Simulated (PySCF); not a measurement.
PySCF was given this input:
```python
from pyscf import gto, scf, dft

mol = gto.M(
    atom='''
C    -0.00000000   -0.00000000   -0.17146200
H     0.00000000    0.00000000    1.02877202
''',
    basis='def2-tzvp',
    charge=1,
    verbose=4,
)

mf = dft.RKS(mol)
mf.xc = 'pbe0'
mf.kernel()
```

What does this run give for the total energy, nuclear repulsion energy, Mulliken (on the basis functions themselves) charges in atom order?


| Quantity | Result |
|---|---|
| total energy | -38.032741 Ha |
| nuclear repulsion energy | 2.6454 Eh |
| Mulliken (on the basis functions themselves) charges in atom order | C1 0.69, H2 0.31 |
